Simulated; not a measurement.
Two isomers of C3H9NSi: A = `C/N=C(\C)[SiH3]`, B = `CCC(=N)[SiH3]`.

Calculated with an electronic-structure code (gas phase, PBE0-D4/def2-TZVP geometries, no zero-point term in ΔE). CBS: MP2 limit from def2 TZ/QZ plus the TZ coupled-cluster correction, frozen cores. DFT in def2-TZVPP. B3LYP here is the variant with VWN-RPA as its local correlation; programs differ in this. Each species was taken in one conformer, which may not be the lowest.

Task: Which is lower in electronic energy at CCSD(T)/CBS, and by how much? (An estimate is asked.)

Result: Computed: B, by 24.4 kJ/mol.

Task: Give E(B) − E(A) in kJ/mol with ωB97M-V, B3LYP, PBE-D4, HF/def2-TZVPP, r2SCAN-D4, B2PLYP, MP2/def2-TZVPP. (Estimate.)

Result: The calculation gave: ωB97M-V -23.8, B3LYP -19.3, PBE-D4 -19.4, HF/def2-TZVPP -25.5, r2SCAN-D4 -20.0, B2PLYP -21.2, MP2/def2-TZVPP -24.0. None reverses the order clearly.

Largest T1 diagnostic: 0.012.

Wall times of runs on species here (14 atoms): PBE-D4/def2-TZVPP single point (2 runs), 3.1 to 4 s each; CCSD(T)/def2-TZVPP single point (2 runs), 4.8 to 5.4 min each. They ran on 4 threads of Arm Neoverse V1. The hosts were shared, so the times are rough. The program was a development build.
